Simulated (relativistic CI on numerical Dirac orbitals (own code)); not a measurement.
# Inner-shell lines of Bh¹⁰⁴⁺

These numbers are calculated, not measured: Dirac-Coulomb-Breit CI, separate exchange-only KLI orbitals for each configuration, model QED, valence Slater integrals scaled by 0.9 (own radial code, finite nucleus).

Configuration list: 1s2 2s, 1s 2s 2p, 1s 2s 3p, 1s 2p2, 1s 2p 3p, 1s2 2p. Levels of other configurations are missing.

The table holds the strongest lines. The upper levels have an inner-shell vacancy. Auger decay, open to those above the ionisation limit, is not computed, and radiative decays to configurations outside the model are missing too. Absolute energies can be off by a few tenths of a per cent, and at this charge the scaling can make term splittings too narrow, so close lines can change order. LS names give the leading component, which can be well under half, for lower levels too. Brackets number the levels in order of energy.

```csv
λ (Å),Upper,Lower,A (s⁻¹),gA (s⁻¹)
0.0900502,1s 2s 2p 4P°_3/2 [4],1s2 2s 2S_1/2 [1],5.50e+16,2.20e+17
0.0900073,1s 2p2 4P_1/2 [6],1s2 2p 2P°_1/2 [2],8.53e+16,1.71e+17
0.0899797,1s 2s 2p 4P°_1/2 [5],1s2 2s 2S_1/2 [1],3.23e+16,6.46e+16
0.0899447,1s 2p2 2D_5/2 [11],1s2 2p 2P°_3/2 [3],5.64e+16,3.39e+17
0.0899237,1s 2p2 4P_3/2 [12],1s2 2p 2P°_3/2 [3],5.59e+16,2.24e+17
0.0899047,1s 2p2 2P_1/2 [13],1s2 2p 2P°_3/2 [3],5.69e+16,1.14e+17
0.0843693,1s 2p2 4P_3/2 [12],1s2 2p 2P°_1/2 [2],4.00e+16,1.60e+17
0.0843526,1s 2p2 2P_1/2 [13],1s2 2p 2P°_1/2 [2],8.63e+16,1.73e+17
0.0842648,1s 2s 2p 2P°_3/2 [9],1s2 2s 2S_1/2 [1],6.19e+16,2.48e+17
0.0842391,1s 2p2 2D_3/2 [15],1s2 2p 2P°_1/2 [2],4.64e+16,1.85e+17
0.0842169,1s 2s 2p 2P°_1/2 [10],1s2 2s 2S_1/2 [1],8.31e+16,1.66e+17
0.0841948,1s 2p2 4P_5/2 [16],1s2 2p 2P°_3/2 [3],2.18e+16,1.31e+17
0.0841459,1s 2p2 2P_3/2 [17],1s2 2p 2P°_3/2 [3],1.30e+17,5.18e+17
0.0841136,1s 2p2 2S_1/2 [18],1s2 2p 2P°_3/2 [3],6.50e+16,1.30e+17
0.0840705,1s 2s 2p 2P°_3/2 [14],1s2 2s 2S_1/2 [1],2.42e+16,9.68e+16
0.074654,1s 2p 3p 2D_5/2 [33],1s2 2p 2P°_3/2 [3],1.08e+16,6.49e+16
0.0735821,1s 2p 3p 2D_3/2 [29],1s2 2p 2P°_1/2 [2],1.48e+16,5.91e+16
0.0734853,1s 2s 3p 2P°_3/2 [26],1s2 2s 2S_1/2 [1],1.54e+16,6.16e+16
0.0734111,1s 2p 3p 4P_5/2 [39],1s2 2p 2P°_3/2 [3],1.51e+16,9.06e+16
0.0733956,1s 2p 3p 2D_5/2 [41],1s2 2p 2P°_3/2 [3],1.00e+16,6.02e+16
```

The calculation behind this took 0.21 s of wall time on one thread (processor not recorded).
